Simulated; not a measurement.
Gd XXXV, 30 electrons, occupied as [Ar] 3d10 5s2 (not the ground configuration).

Calculated with a radial shooting solver on a logarithmic mesh with Libxc functionals: scalar-relativistic Kohn-Sham, LDA (Slater exchange, VWN5 correlation), spin-polarised, spherical densities, finite nucleus; Fermi nuclear charge, rms radius 5.1569 fm.

Energy parts (eV):
total: -287423.73
kinetic: 309721.18
electron-nucleus: -656023.95
Hartree: 64044.85
exchange-correlation: -5165.81

Orbitals (lengths in bohr, moments of r in powers of bohr; r(max) is where P^2 peaks; r(90%) holds 90 % of the orbital's charge):
| orbital | occ. | eigenvalue (eV) | r(90%) | <r^4> | r(max) |
|---|---|---|---|---|---|
| 1s | 2 | -51474.40 | 0.0396 | 1.143e-06 | 0.01393 |
| 2s | 2 | -9657.168 | 0.144 | 0.0001801 | 0.07898 |
| 2p | 6 | -8756.920 | 0.134 | 0.0001339 | 0.06386 |
| 3s | 2 | -3144.218 | 0.351 | 0.006458 | 0.2223 |
| 3p | 6 | -2864.343 | 0.354 | 0.006595 | 0.2175 |
| 3d | 10 | -2504.709 | 0.332 | 0.004986 | 0.1766 |
| 5s | 2 | -874.6875 | 1.13 | 0.7271 | 0.8423 |

The highest occupied level is 5s at -874.69 eV. The electron density at the nucleus is 6.546e+05 e/bohr^3 (large components only). The density falls to 0.001 e/bohr^3 at r = 1.59 bohr.

Run time: the calculation behind this took 0.13 s (wall time) on one thread (processor not recorded).
